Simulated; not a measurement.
Consider the cleavage of the Si–Si bond: `C[SiH2][SiH](F)[SiH3]` + `N[SiH3]` → `C[SiH2]N[SiH3]` + `F[SiH2][SiH3]`.

Isolated molecules relaxed with PBE0-D4/def2-TZVP; ΔE leaves out vibrations. CBS: MP2 limit from def2 TZ/QZ plus the TZ coupled-cluster correction, frozen cores. This one scheme is used for every species. Functionals use def2-TZVPP. Each species was taken in one conformer, which may not be the lowest.

```tsv
level	ΔE (kJ/mol)
PBE0-D4	-47.7
CCSD/CBS(def2)	-65.7
```

Task: What does CCSD(T)/CBS give? (Estimate.)

Result: the program gave: -63.3 kJ/mol. The listed levels differ from it by 15.6, -2.4 kJ/mol.

Largest T1 diagnostic among the species: 0.012.

From PBE to PBE0 (25 % exact exchange), in def2-TZVPP and without D4, ΔE moves by −7.6 kJ/mol. In def2-TZVPP, CCSD(T) changes the Hartree–Fock value by +15.8 kJ/mol (the triples alone add +2.4 kJ/mol) and MP2 changes it by +9.1 kJ/mol.

CCSD(T)/CBS has its own doubt, a few kJ/mol and more with outer-core shells, so smaller differences from it don't rank the levels.

Wall-clock times of runs on species here: PBE0-D4/def2-TZVP vibrational analysis (3 runs), 15 s to 1.8 min each. They ran on 2 to 4 threads of Arm Neoverse V2 or Intel Xeon Platinum 8488C (where recorded). Some shared hosts; development build.
